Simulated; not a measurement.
Values are calculated unless marked as measured or tabulated.
Species: Rf. Configuration: [Rn] 5f14 6d2 7s2.

Code: a radial shooting solver on a logarithmic mesh with Libxc functionals. Model: Dirac Kohn-Sham, PBE, spin-unpolarised, spherical densities, finite nucleus; open shells fill j = l - 1/2 first; Fermi nuclear charge, rms radius 5.95 fm (estimated from 0.836 A^(1/3) + 0.57 fm).

Energy parts (Ry):
part                        energy
total                  -77426.0392
kinetic                102709.7294
electron-nucleus      -207232.3410
Hartree                 28308.0350
exchange-correlation    -1211.4625

Orbitals (lengths in bohr, moments of r in powers of bohr; <r^-3> diverges for s and p1/2):
1s1/2: occ. 2; eigenvalue (Ry) -11548.13
2s1/2: occ. 2; eigenvalue (Ry) -2265.534
2p1/2: occ. 2; eigenvalue (Ry) -2198.699
2p3/2: occ. 4; eigenvalue (Ry) -1670.126; <r^-3> 55710
3s1/2: occ. 2; eigenvalue (Ry) -593.3767
3p1/2: occ. 2; eigenvalue (Ry) -561.6582
3p3/2: occ. 4; eigenvalue (Ry) -436.0467; <r^-3> 14610
3d3/2: occ. 4; eigenvalue (Ry) -386.2884; <r^-3> 2631
3d5/2: occ. 6; eigenvalue (Ry) -362.9546; <r^-3> 1864
4s1/2: occ. 2; eigenvalue (Ry) -161.6086
4p1/2: occ. 2; eigenvalue (Ry) -146.5533
4p3/2: occ. 4; eigenvalue (Ry) -111.8606; <r^-3> 4122
4d3/2: occ. 4; eigenvalue (Ry) -88.22574; <r^-3> 715.5
4d5/2: occ. 6; eigenvalue (Ry) -82.22266; <r^-3> 490.6
4f5/2: occ. 6; eigenvalue (Ry) -51.08863; <r^-3> 129.6
4f7/2: occ. 8; eigenvalue (Ry) -49.38295; <r^-3> 119.1
5s1/2: occ. 2; eigenvalue (Ry) -38.19499
5p1/2: occ. 2; eigenvalue (Ry) -31.79414
5p3/2: occ. 4; eigenvalue (Ry) -22.50116; <r^-3> 1096
5d3/2: occ. 4; eigenvalue (Ry) -13.15405; <r^-3> 165.7
5d5/2: occ. 6; eigenvalue (Ry) -11.79663; <r^-3> 111.0
6s1/2: occ. 2; eigenvalue (Ry) -5.58251
6p1/2: occ. 2; eigenvalue (Ry) -3.59129
6p3/2: occ. 4; eigenvalue (Ry) -2.09691; <r^-3> 159.9
5f5/2: occ. 6; eigenvalue (Ry) -1.33966; <r^-3> 17.50
5f7/2: occ. 8; eigenvalue (Ry) -1.12066; <r^-3> 15.53
7s1/2: occ. 2; eigenvalue (Ry) -0.41350
6d3/2: occ. 2; eigenvalue (Ry) -0.17696; <r^-3> 8.299
6d5/2: occ. 0; eigenvalue (Ry) -0.11564; <r^-3> 4.584

The highest occupied level is 6d3/2 at -2.408 eV. The electron density at the nucleus is 1.719e+07 e/bohr^3. For comparison, the ionisation energy in NIST's Atomic Spectra Database is 6.02 eV (theoretical). In exact Kohn-Sham theory the highest level is minus the ionisation energy, but local and semilocal functionals leave it too shallow, through self-interaction and a potential that decays too fast; potentials with the right tail come closer.

Beside tabulated values, note that spin-unpolarised runs miss the spin-polarisation part of the exchange energy of open shells.

The run behind this took 0.23 s of wall time on one thread (processor not recorded).
